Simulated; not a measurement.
Problem. These are the eigenvalues of the occupied orbitals of an atom or ion with whole-number occupations (eV). Method: Dirac Kohn-Sham, PBE, spin-unpolarised, spherical densities, point nucleus; computed with a radial shooting solver on a logarithmic mesh with Libxc functionals.

orbital  eigenvalue
1s1/2     -93137.44
2s1/2     -16814.07
2p1/2     -16159.65
2p3/2     -13702.95
3s1/2     -4101.198
3p1/2     -3805.917
3p3/2     -3253.942
3d3/2     -2773.072
3d5/2     -2656.603
4s1/2     -971.0183
4p1/2     -842.1158
4p3/2     -704.0962
4d3/2     -495.2238
4d5/2     -469.3530
4f5/2     -198.0495
4f7/2     -191.9102
5s1/2     -183.4469
5p1/2     -137.3760
5p3/2     -108.9784
5d3/2      -43.1741
5d5/2      -39.3771
6s1/2      -19.8011
6p1/2       -9.4433
6p3/2       -6.4612

Which element is it, and in what charge state? The configuration may be excited. Open shells, if any, fill j = l - 1/2 first.

Solution. Z = 84, polonium, charge 0: Po in [Xe] 4f13 5d10 6s1 6p6. The list shows which subshells hold electrons but not how many an open one holds; the 1s level, -3422.7 hartree, gives Z - s = 82.7 by -(Z - s)^2/2, which with screening and relativity narrows Z to a few neighbours, and the depths of the outer levels then fix element, charge and occupations together.

The run behind this took 0.45 s (wall time) on one thread (processor not recorded).
